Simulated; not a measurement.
The numbers below are computed, except where a source is named.
Po17+, configuration [Kr] 4d10 4f14 5s2 5p5.

Level of theory: Dirac Kohn-Sham, relativistic LDA (MacDonald-Vosko exchange, VWN5 correlation), spin-unpolarised, spherical densities, finite nucleus; open shells fill j = l - 1/2 first; Fermi nuclear charge, rms radius 5.5628 fm (a radial shooting solver on a logarithmic mesh with Libxc functionals).

Energy parts (hartree):
| part | energy |
|---|---|
| total | -22082.7021 |
| kinetic | 25816.8721 |
| electron-nucleus | -55126.4920 |
| Hartree | 7559.4184 |
| exchange-correlation | -332.5006 |

Orbitals (lengths in bohr, moments of r in powers of bohr; r(max) is where P^2 peaks; r(90%) holds 90 % of the orbital's charge):
| orbital | occ. | eigenvalue (hartree) | r(max) | <1/r> | r(90%) |
|---|---|---|---|---|---|
| 1s1/2 | 2 | -3407.124 | 0.009533 | 104.6 | 0.0287 |
| 2s1/2 | 2 | -626.1485 | 0.05574 | 25.99 | 0.102 |
| 2p1/2 | 2 | -603.1137 | 0.04059 | 25.95 | 0.0890 |
| 2p3/2 | 4 | -514.1317 | 0.04850 | 20.46 | 0.101 |
| 3s1/2 | 2 | -161.9846 | 0.1567 | 9.535 | 0.249 |
| 3p1/2 | 2 | -151.4374 | 0.1457 | 9.453 | 0.240 |
| 3p3/2 | 4 | -131.3979 | 0.1616 | 8.010 | 0.263 |
| 3d3/2 | 4 | -113.9984 | 0.1250 | 7.920 | 0.237 |
| 3d5/2 | 6 | -109.7346 | 0.1293 | 7.603 | 0.243 |
| 4s1/2 | 2 | -47.53227 | 0.3507 | 4.075 | 0.531 |
| 4p1/2 | 2 | -42.89193 | 0.3474 | 3.971 | 0.537 |
| 4p3/2 | 4 | -37.87151 | 0.3794 | 3.471 | 0.585 |
| 4d3/2 | 4 | -30.27357 | 0.3688 | 3.288 | 0.602 |
| 4d5/2 | 6 | -29.32442 | 0.3784 | 3.177 | 0.617 |
| 4f5/2 | 6 | -19.36974 | 0.3294 | 2.881 | 0.652 |
| 4f7/2 | 8 | -19.14162 | 0.3337 | 2.840 | 0.660 |
| 5s1/2 | 2 | -18.36392 | 0.7358 | 1.836 | 1.07 |
| 5p1/2 | 2 | -16.59024 | 0.7595 | 1.748 | 1.12 |
| 5p3/2 | 3 | -15.34472 | 0.8206 | 1.587 | 1.20 |
| 5d3/2 | 0 | -12.57673 | 0.8827 | 1.434 | 1.32 |
| 5d5/2 | 0 | -12.35799 | 0.9009 | 1.403 | 1.34 |
| 6s1/2 | 0 | -9.71693 | 1.372 | 1.022 | 1.88 |

The highest occupied level is 5p3/2 at -417.55 eV. For comparison, the ionisation energy in NIST's Atomic Spectra Database is 444 eV (theoretical). In exact Kohn-Sham theory the highest level is minus the ionisation energy; the functional's error, spin-orbit coupling or QED terms that a run lacks, the filling of open shells and the uncertainty of a tabulated value can all part the two. The density falls to 0.001 e/bohr^3 at r = 1.84 bohr. Summed over all electrons, <r^2> = 11.98 bohr^2, which gives a Langevin (diamagnetic) susceptibility term of -9.49 x 10^-6 cm^3/mol. The electron density at the nucleus is 3.165e+06 e/bohr^3.

Beside tabulated values, note that spin-unpolarised runs miss the spin-polarisation part of the exchange energy of open shells.

The run behind this needed 0.15 s of wall time on one thread (processor not recorded).
